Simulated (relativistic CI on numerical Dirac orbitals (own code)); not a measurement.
# Am³⁺: 5f valence photoemission

Computed with this model: Dirac-Coulomb-Breit CI, separate exchange-only KLI orbitals for each configuration, a model potential for QED, valence Slater integrals scaled by 0.8, multiplet model of photoemission in the sudden approximation; configurations [Rn] 5f6 → [Rn] 5f5; 80 K; Lorentzian 0.14 eV and Gaussian 0.3 eV FWHM. Energies are those of the free ion, without screening or charge transfer. The energies are binding energies and can lie tens of eV above those of solids. S is read from ⟨S²⟩ = S(S + 1).

Computed curve for free ion, scaled to 100 at the maximum (points under 2 are left out and the grid is thinned):

```csv
Energy (eV),Intensity
33.9,2.3
34.0,3.1
34.1,4.4
34.2,7.2
34.3,14.0
34.4,30.9
34.5,62.6
34.6,95.5
34.7,100.0
34.8,72.4
34.9,42.2
35.0,29.1
35.1,28.0
35.2,26.5
35.3,21.1
35.4,18.5
35.5,24.4
35.6,34.9
35.7,38.2
35.8,29.4
35.9,17.2
36.0,10.1
36.1,7.4
36.2,5.6
36.3,3.8
36.4,2.4
37.0,2.1
37.1,3.9
37.2,6.7
37.3,8.7
37.4,7.7
37.5,4.9
37.6,2.5
38.2,2.7
38.3,3.9
38.4,4.1
38.5,3.1
```

The ground state has S = 2.41, and the centroid lies at 35.21 eV.
